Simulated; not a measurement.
The gradient vanishes at this geometry of [NbH4]+.

```xyz
5

Nb     0.0000     0.0000     0.0000
H      0.0000     0.0000     1.7146
H      1.6165     0.0000    -0.5716
H     -0.8083     1.3999    -0.5715
H     -0.8083    -1.3999    -0.5715
```
Charge +1, spin multiplicity 1.

Q: Is this stationary point a minimum or a saddle point for MP2/def2-TZVP with def2 ECPs, restricted, no frozen orbitals? Give the evidence from the Hessian.

A: Minimum. Modes (cm⁻¹): 566, 566, 567, 641, 641, 2012, 2030, 2030, 2030. Another start of this set ends 2.55 kcal/mol lower at this level (four-coordinate with largest angles of 98° and 98°; that end against this one: sorted bond angles differing by up to 45°; C4v).
